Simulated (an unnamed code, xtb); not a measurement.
## C5H6BN: which of two isomers lies lower

We compare a, `B/C(C#N)=C/C=C`, a singlet, with b, `B/C=C/C=C/C#N`, a singlet. Both are isolated molecules in the gas phase, relaxed with B3LYP-D3(BJ)/def2-SVP; the shapes shown needn't be the lowest conformers.

a (Å):

```yaml
atoms:
  - { symbol: C, position_ang: [-2.2398, 0.4374, 0.6994] }
  - { symbol: C, position_ang: [-1.2832, 1.2174, 1.4340] }
  - { symbol: C, position_ang: [-1.7935, -0.4466, -0.2533] }
  - { symbol: C, position_ang: [-0.4160, -0.6898, -0.6137] }
  - { symbol: C, position_ang: [-0.0644, -1.5781, -1.5633] }
  - { symbol: B, position_ang: [-3.7502, 0.5897, 0.9763] }
  - { symbol: N, position_ang: [-0.5205, 1.8549, 2.0358] }
  - { symbol: H, position_ang: [-4.5162, -0.0859, 0.3347] }
  - { symbol: H, position_ang: [-4.1587, 1.3577, 1.8064] }
  - { symbol: H, position_ang: [-2.5545, -1.0221, -0.7911] }
  - { symbol: H, position_ang: [0.3516, -0.1189, -0.0810] }
  - { symbol: H, position_ang: [-0.8178, -2.1577, -2.1060] }
  - { symbol: H, position_ang: [0.9821, -1.7512, -1.8250] }
```

b (Å):

```xyz
13

C    -3.0637    0.5058   -0.1312
C    -2.0109   -0.3531   -0.0520
C    -0.6364    0.0497    0.1524
C     0.3856   -0.8369    0.2252
C     1.7422   -0.4501    0.4259
B    -4.5035    0.0044   -0.3514
N     2.8533   -0.1505    0.5890
H    -4.7002   -1.1833   -0.4555
H    -5.4330    0.7693   -0.4217
H    -2.8395    1.5760   -0.0312
H    -2.1957   -1.4303   -0.1474
H    -0.4279    1.1200    0.2505
H     0.1954   -1.9113    0.1289
```

Q: Estimate which is lower in electronic energy at CCSD(T)/def2-SVP + ΔMP2/def2-TZVPP, and by roughly how much.

A: The CCSD(T)/def2-SVP + ΔMP2/def2-TZVPP calculation puts structure a lower, by 9.5 kJ/mol.

How the difference moves with the method:

| level | geometry | E(b) − E(a) (kJ/mol) | departure from the last row (kJ/mol) | job, with rough time for the two |
| --- | --- | --- | --- | --- |
| GFN2-xTB | GFN2-xTB | +3.7 | −5.8 | optimisation |
| HF/STO-3G | GFN2-xTB | +6.9 | −2.6 | single point, 0.32 s |
| r2SCAN-D4/def2-SVP | GFN2-xTB | +6.2 | −3.3 | single point, 2.3 s |
| B3LYP-D3(BJ)/def2-SVP | B3LYP-D3(BJ)/def2-SVP | +7.2 | −2.3 | optimisation, 29 s |
| HF/def2-SVP | B3LYP-D3(BJ)/def2-SVP | +9.6 | +0.1 | part of the CCSD(T) run |
| MP2/def2-SVP | B3LYP-D3(BJ)/def2-SVP | +7.5 | −2.0 | part of the CCSD(T) run |
| CCSD(T)/def2-SVP | B3LYP-D3(BJ)/def2-SVP | +7.1 | −2.4 | single point |
| CCSD(T)/def2-SVP + ΔMP2/def2-TZVPP | B3LYP-D3(BJ)/def2-SVP | +9.5 |  | single point, 34 s |

As drawn, both hold the same kinds of bond in the same numbers.

The levels shown agree on the order. The largest departure from CCSD(T)/def2-SVP + ΔMP2/def2-TZVPP is that of GFN2-xTB, 5.8 kJ/mol. The last row adds to CCSD(T) the change of the MP2 difference between the two basis sets, here +2.4 kJ/mol.

With thermal terms from frequencies at re-optimised GFN2-xTB minima (ideal gas, soft modes damped towards free rotors, one conformer each, 298.15 K, 1 atm): the zero-point term adds −0.7 kJ/mol; ΔH is +9.3 and ΔG +7.8 kJ/mol.

The correlated steps freeze 7 core orbitals. Run with the unnamed code, xtb 6.7.1; the last row on 2 threads of Intel(R) Xeon(R) 6975P-C (Granite Rapids) on a shared host.
